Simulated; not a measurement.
Ideal-gas functions of `[F][GeH]([Cl])[GeH3]` at 500 K and 1 bar, from a frequency run at PBE0-D4/def2-TZVP.

Molar mass 203.7 g/mol, point group C1 (symmetry number 1), electronic degeneracy 1, moments of inertia 154.716, 425.721, 526.278 u Å². Harmonic wavenumbers (cm⁻¹, unscaled): 69, 86, 134, 190, 268, 427, 464, 469, 681, 698, 725, 789, 874, 875, 2153, 2166, 2178, 2188.

Use S(trans) = R[1.5 ln M + 2.5 ln T − 1.1517]; rotational temperatures θ = 24.2544 K / I; S(rot) = R[ln(√π/σ · √(T³/θAθBθC)) + 1.5]; for each mode x = 1.438777 ν̃/T, S = R[x/(eˣ − 1) − ln(1 − e⁻ˣ)] and H = RT x/(eˣ − 1); 1 cm⁻¹ = 0.0119627 kJ/mol; R = 8.31446 J/(mol·K).

By hand: the entropy, in J/(mol·K).

Translation 185.9. Rotation: θ = 0.1568, 0.057, 0.0461 K, giving 127.1. Vibration, mode by mode: 21.77, 19.95, 16.29, 13.44, 10.68, 7.11, 6.50, 6.43, 3.94, 3.79, 3.56, 3.08, 2.54, 2.54, 0.12, 0.12, 0.11, 0.11, in all 122.1. Electronic 0.0. Sum 435.1 J/(mol·K).

By hand: H − E and G − E in kJ/mol, counted from the electronic energy.

Zero-point energy ½ × 15434 × 0.0119627 = 92.3; thermal vibration 29.8; translation, rotation and pV give 4 RT = 16.6. H − E = 138.7 kJ/mol, and G − E = 138.7 − 500 × 435.1/1000 = -78.9 kJ/mol.

Vibration gives 28 % of the entropy, 58.0 J/(mol·K) of it from the modes under 150 cm⁻¹: soft modes count most, and the harmonic formula is weakest for them. The sum counts one conformer and one mirror image; others add a mixing term.

Wall times of runs on this molecule (8 atoms): PBE0-D4/def2-TZVP relaxation, 27 s; PBE0-D4/def2-TZVP vibrational analysis, 2.6 min. They ran on 4 threads (processor not recorded). The program was a development build.
